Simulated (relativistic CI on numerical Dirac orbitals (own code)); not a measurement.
Bh⁶⁶⁺: sensitivity of the levels to the model

Base calculation: Dirac-Coulomb-Breit CI, separate exchange-only KLI orbitals for each configuration, model QED (radiative potential, 1s self-energy scaled to tabulated hydrogen-like ionisation energies), unscaled Slater integrals.

CI space (outside the closed core [Ar] 3d10): 4s2 4p6 4d5, 4s2 4p6 4d4 4f, 4s2 4p5 4d6, 4s2 4p5 4d5 4f, 4s 4p6 4d6, 4s 4p6 4d5 4f, 4s2 4p6 4d3 4f 5s, 4s2 4p6 4d4 5s, 4s2 4p6 4d4 5p, 4s2 4p6 4d4 5d, 4s2 4p5 4d5 5s, 4s2 4p6 4d4 5f, 4s2 4p6 4d3 5s 5p, 4s2 4p6 4d4 5g, 4p6 4d6 4f, 4s 4p6 4d4 4f 5s, 4s2 4p6 4d4 6s, 4p6 4d7, 4p5 4d8, 4p5 4d7 4f, 4s2 4p6 4d3 5s2, 4s2 4p6 4d2 4f 5s2, 4s2 4p5 4d3 4f 5s2, 4s 4p6 4d3 4f 5s2. Double excitations out of closed p, d and f shells are left out; levels of such configurations are missing from the list, as are those of other unlisted configurations, and high levels can miss mixing partners. These lack a partner that the ground configuration has and come out too high: 4s2 4p5 4d5 5s.

Variants: (1) configuration mixing switched off. Shifts of the energy above 4s2 4p6 4d5 2D_5/2, in cm⁻¹, for the lowest level and the first level of each name with at least 55 % of one term (blank where a level changes its place among those of its configuration and J or its character, or is not in the variant):

```
              Level     Base   Δ(1)
 4s2 4p6 4d5 2D_5/2        0      0
 4s2 4p6 4d5 2D_3/2  1189540  -4499
 4s2 4p6 4d5 4G_9/2  1969229  +4748
4s2 4p6 4d5 2I_13/2  1987819  +7525
 4s2 4p6 4d5 4D_1/2  1998988  +1722
 4s2 4p6 4d5 2G_7/2  2056074  +4073
 4s2 4p6 4d5 4F_5/2  2071244  -2199
 4s2 4p6 4d5 2P_3/2  2237576   +917
```

At this charge energies of transitions that change n are usually good to better than 1 %, and those within a shell (Δn = 0) to a few per cent.

Ionisation energy from the two ground configurations alone: base 4663.87 eV. The NIST ASD value (theoretical) is 4660 eV.

LS names give the leading component of a level, which can be under half, so a name can repeat, a term be missing and a line seem to break the LS rules.

Timing: of two timed runs behind this, the shorter took 12 s of wall time and the longer 13 s, on one thread of Arm Neoverse V2. The hosts were shared with other jobs.
